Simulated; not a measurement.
Bh8+, configuration [Rn] 5f12.5 7p0.5 (fractional occupations, a model configuration). Method: scalar-relativistic Kohn-Sham, MS2 meta-GGA, spin-unpolarised, spherical densities, finite nucleus; meta-GGA in the generalised Kohn-Sham scheme; Fermi nuclear charge, rms radius 5.97 fm (estimated from 0.836 A^(1/3) + 0.57 fm); computed with a radial shooting solver on a logarithmic mesh with Libxc functionals.

Local quantities along the radius. ELF = 1/(1 + alpha^2) is the electron localisation function; alpha = (tau - tau_W)/tau_unif compares the Pauli kinetic energy density with that of the uniform gas. tau is taken from the large components.

```
   r/bohr * ELF (the largest magnitude, 1, reaches the edge; | marks zero)
0.0007413 |                                                      *
 0.001013 |                                                      *
 0.001373 |                                                      *
  0.00186 |                                                      *
 0.002541 |                                                      *
 0.003444 |                                                      *
 0.004668 |                                                     *
 0.006377 |                                                  *
 0.008642 |                                         *
  0.01171 |                       *
    0.016 |                  *
  0.02169 |                             *
  0.02939 |                                        *
  0.04015 |                                    *
  0.05441 |                    *
  0.07375 |                         *
   0.1007 |                                     *
   0.1365 |                        *
   0.1851 |                      *
   0.2528 |                                      *
   0.3426 |                      *
   0.4643 |                       *
   0.6293 |                                  *
   0.8597 |                         *
    1.165 |                             *
    1.579 |                     *
    2.157 |*
    2.924 | *
    3.963 |*
    5.413 *
```

On this mesh the ELF has minima near r = 0.016, 0.063, 0.16, 0.40, 0.86 bohr, which separate the shells, and maxima near 0.034 (0.75), 0.10 (0.70), 0.25 (0.71), 0.63 (0.63), 1.2 (0.54).

The calculation behind this took 0.21 s of wall time on one thread (processor not recorded).
